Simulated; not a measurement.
Calculated with an electronic-structure code (gas phase, PBE0-D4/def2-TZVP geometries, no zero-point term in ΔE). CBS: MP2 limit from def2 TZ/QZ plus the TZ coupled-cluster correction, frozen cores. This one scheme is used for every species. Functionals use def2-TZVPP. B3LYP here is the variant with VWN-RPA as its local correlation; programs differ in this. Each species was taken in one conformer, which may not be the lowest.

Reaction (ligand exchange at a B–N bond): `CB(N)O` + `OCS` → `CB(O)SCO` + NH₃

```tsv
level	ΔE (kcal/mol)	difference from CCSD(T)/CBS
PBE-D4	4.5	-1.8
r2SCAN-D4	5.4	-0.9
PBE0-D4	5.8	-0.5
B3LYP-D4	7.0	0.7
ωB97X-V	7.1	0.8
ωB97M-V	7.3	1.0
B2PLYP	7.9	1.6
PBE	5.8	-0.5
r2SCAN	5.8	-0.5
PBE0	7.0	0.7
B3LYP	9.1	2.8
HF/def2-TZVPP	12.0	5.7
MP2/def2-TZVPP	5.7	-0.6
SCS-MP2/def2-TZVPP	7.1	0.8
CCSD/def2-TZVPP	8.0	1.7
CCSD(T)/def2-TZVPP	6.6	0.3
HF/def2-QZVPP	12.2	5.9
MP2/def2-QZVPP	5.6	-0.7
SCS-MP2/def2-QZVPP	7.0	0.7
HF/CBS(def2)	12.3	6.0
MP2/CBS(def2)	5.4	-0.9
CCSD/CBS(def2)	7.7	1.4
CCSD(T)/CBS	6.3	0
```

Largest T1 diagnostic among the species: 0.012.

From PBE to PBE0 (25 % exact exchange), in def2-TZVPP and without D4, ΔE moves by +1.2 kcal/mol. In def2-TZVPP, CCSD(T) changes the Hartree–Fock value by −5.4 kcal/mol (the triples alone add −1.4 kcal/mol) and MP2 changes it by −6.3 kcal/mol.

CCSD(T)/CBS has its own doubt, a few kJ/mol and more with outer-core shells, so smaller differences from it don't rank the levels.

Wall-clock times of runs on species here (4 to 13 atoms): PBE-D4/def2-TZVPP single point (4 runs), 1.1 to 7.5 s each on 2 threads, plus one NVIDIA H100 GPU for one of the runs; PBE0-D4/def2-TZVP vibrational analysis (3 runs), 7.5 s to 2.7 min each on 2 threads. They ran on AMD EPYC 7R13 or Intel Xeon Platinum 8488C (where recorded). Some hosts and some GPUs were shared, and the program was a development build.
